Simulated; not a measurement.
Reaction (substitution at a C–N bond): `CN(C)[SiH](O)O` + `NC(N)O` → `CNC(N)O` + `CN[SiH](O)O`

Program: an electronic-structure code. Geometries: PBE0-D4/def2-TZVP. ΔE: electronic, gas phase. CCSD(T)/CBS is the MP2 limit (def2-TZVPP, def2-QZVPP) plus CCSD(T) − MP2 in def2-TZVPP, frozen cores. DFT in def2-TZVPP. Each species was taken in one conformer, which may not be the lowest.

Problem. Is it downhill or uphill in electronic energy at CCSD(T)/CBS, and by how much? (An estimate is asked.)

Solution. The program gave: Downhill: ΔE = -4.1 kJ/mol.

Problem. What do these levels give: PBE0-D4, ωB97X-V, PBE, r2SCAN, SCS-MP2/def2-TZVPP, HF/def2-QZVPP? (An estimate is asked.)

Solution. The calculation gave: PBE0-D4 -2.9, ωB97X-V -4.7, PBE -3.0, r2SCAN -3.4, SCS-MP2/def2-TZVPP -3.3, HF/def2-QZVPP -12.3 kJ/mol.

Largest T1 diagnostic among the species: 0.011.

The D4 term adds +3.3 kJ/mol with B3LYP and +1.8 kJ/mol with PBE0; it sums over pairs of atoms, weighted by their polarisabilities, and B3LYP, whose exchange is more repulsive, gets the larger term. In def2-TZVPP, CCSD(T) changes the Hartree–Fock value by +9.2 kJ/mol (the triples alone add +1.5 kJ/mol) and MP2 changes it by +11.2 kJ/mol.

B3LYP here is the variant with VWN-RPA as its local correlation; programs differ in this.

Wall times of runs on species here: CCSD(T)/def2-TZVPP single point (4 runs), 16 s to 3.7 min each. They ran on 2 to 4 threads of various AMD EPYC, Arm Neoverse and Intel Xeon processors, plus one NVIDIA H100 GPU for one of the runs. Shared hosts and GPUs; development build.
